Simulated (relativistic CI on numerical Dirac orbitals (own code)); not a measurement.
## Inner-shell lines of Te³⁴⁺

Method of calculation: Dirac-Coulomb-Breit CI, KLI orbitals optimised for each configuration, model QED, unscaled Slater integrals (own radial code, finite nucleus).

Configurations in the expansion (outside the closed core 1s2 2s2 3s2 3p6): 2p6, 2p5 3d, 2p5 4s, 2p5 4d. Levels of other configurations are missing.

The table holds the strongest lines. The upper levels have an inner-shell vacancy. Auger decay, open to those above the ionisation limit, is not computed, and radiative decays to configurations outside the model are missing too. Absolute energies can be off by a few tenths of a per cent, so close lines can change order. LS names give the leading component, which can be well under half, for lower levels too. Brackets number the levels in order of energy.

```csv
E (eV),Upper,Lower,A (s⁻¹),gA (s⁻¹)
3964.1,2p5 3d 3P°_1 [3],2p6 1S_0 [1],4.67e+11,1.40e+12
4006.0,2p5 3d 1P°_1 [9],2p6 1S_0 [1],4.72e+14,1.42e+15
4257.6,2p5 3d 3D°_1 [11],2p6 1S_0 [1],3.21e+14,9.64e+14
4864.1,2p5 4s 1P°_1 [15],2p6 1S_0 [1],6.67e+12,2.00e+13
4999.0,2p5 4d 3P°_1 [17],2p6 1S_0 [1],2.02e+11,6.06e+11
5013.1,2p5 4d 1P°_1 [23],2p6 1S_0 [1],1.72e+14,5.16e+14
5139.5,2p5 4s 3P°_1 [25],2p6 1S_0 [1],2.09e+12,6.26e+12
5280.6,2p5 4d 3D°_1 [27],2p6 1S_0 [1],9.86e+13,2.96e+14
```

Timing: the calculation behind this took 0.26 s (wall time) on one thread (processor not recorded).
